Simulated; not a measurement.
Reactions of FH6NSi2Sn, SMILES `[F][Sn][N]([SiH3])[SiH3]`.

Calculated with an electronic-structure code (gas phase, PBE0-D4/def2-TZVP geometries, no zero-point term in ΔE). CBS: MP2 limit from def2 TZ/QZ plus the TZ coupled-cluster correction, frozen cores. This one scheme is used for every species, atoms too. For atomizations the MP2-based limit and the directly extrapolated one differ by several kJ/mol either way, and by 10 to 25 for some Ge, Se and Sn compounds, so smaller differences from it don't rank the levels. Functionals use def2-TZVPP. Open shells (•) are unrestricted, without spin–orbit coupling. Spin–orbit coupling would lower the free atoms: a little for F, Si; strongly for Sn. Elements past krypton have def2 core potentials. For Sn outer-core shells are correlated without core-valence functions, so the limit isn't a true one: a few kJ/mol of doubt a bond, and 10 to 20 or more in all where bonds break to atoms. Each species was taken in one conformer, which may not be the lowest.

```csv
reaction,CCSD/CBS(def2) (kJ/mol),ωB97M-V (kJ/mol),B97M-V (kJ/mol),B2PLYP (kJ/mol),CCSD(T)/CBS(def2) (kJ/mol)
`[F][Sn][N]([SiH3])[SiH3]` + H₂O → `[OH][Sn][N]([SiH3])[SiH3]` + H–F,47,49,53,47,44
`[F][Sn][N]([SiH3])[SiH3]` + NH₃ → `[NH2][Sn][N]([SiH3])[SiH3]` + H–F,74,79,90,80,72
`[F][Sn][N]([SiH3])[SiH3]` → F• + 6 H• + N• + 2 Si• + Sn•,3455,3483,3503,3434,3509
`[F][Sn][N]([SiH3])[SiH3]` + `O[SiH3]` → `[F][Sn][O][SiH3]` + `[SiH3]N[SiH3]`,-29,-30,-35,-35,-25
`[F][Sn][N]([SiH3])[SiH3]` + HCl → `[SiH3][N]([SiH3])[Sn][Cl]` + H–F,-29,-24,-19,-22,-30
`[F][Sn][N]([SiH3])[SiH3]` + CH₃SH → `C[S][Sn][F]` + `[SiH3]N[SiH3]`,-30,-34,-39,-38,-29
`[F][Sn][N]([SiH3])[SiH3]` + H₂O → `[OH][Sn][F]` + `[SiH3]N[SiH3]`,2,-4,-8,-10,5
```

Largest T1 diagnostic: 0.018, for `[OH][Sn][F]`.

Wall times of runs on species here (2 to 13 atoms): PBE0-D4/def2-TZVPP single point (14 runs), 0.15 to 8.5 s each; PBE0-D4/def2-TZVP vibrational analysis (13 runs), 0.8 s to 5.9 min each. They ran on 2 to 4 threads of various AMD EPYC, Arm Neoverse and Intel Xeon processors (where recorded). Some hosts were shared with other jobs. The program was a development build.
